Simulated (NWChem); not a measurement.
```tsv
	SMILES	formula	geometry optimised at
A	N#CO[Si@H](N)F	CH3FN2OSi	PBE0/def2-SVP
B	[F][Zn][Br]	ZnBrF	PBE0/def2-SVP
C	O[Se]Br	HSeOBr	PBE-D3(BJ)/def2-SVP
D	[SH][Zn][Cl]	ZnHSCl	PBE-D3(BJ)/def2-SVP
```

Question: Rank by dipole moment, lowest first, as NWChem gives it at M06-2X/6-31G*. Flexible species stand in one conformer each, which need not be the lowest.

Answer: B (0.17 D), D (1.35 D), C (2.05 D), A (6.41 D)
